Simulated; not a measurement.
Values are calculated unless marked as measured or tabulated.
Ionisation of Fm3+, [Rn] 5f11, to Fm4+, [Rn] 5f10, under several functionals. Dirac Kohn-Sham, spin-unpolarised, spherical densities, point nucleus; open shells fill j = l - 1/2 first; a radial shooting solver on a logarithmic mesh with Libxc functionals.

functional,E(Fm3+) (hartree),Exc (hartree),IE (eV),-e(HOMO) (eV),<r> HOMO (bohr),IE error (eV)
"LDA (Slater exchange, Perdew-Zunger correlation)",-34904.5226,-543.4606,41.834,33.706,1.082,+2.534
RPBE,-34922.5232,-561.6236,41.518,33.382,1.081,+2.218
HCTH/407,-34938.4781,-578.0703,42.492,34.268,1.072,+3.192
BLYP,-34923.0739,-562.1558,41.346,33.235,1.084,+2.046

NIST Atomic Spectra Database: 39.3 eV (semi-empirical). Closest: BLYP. The Delta-SCF values span 1.15 eV, the total energies 33.96 hartree. The highest occupied level is 5f7/2. Spin polarisation and multiplet splitting are left out, so open shells lie too high by an amount that depends on their filling.

Beside tabulated values, note that spin-unpolarised runs miss the spin-polarisation part of the exchange energy of open shells.

Timing: 8 timed runs behind this needed 0.21 to 0.27 s of wall time each (median 0.22 s), on one thread (processor not recorded).
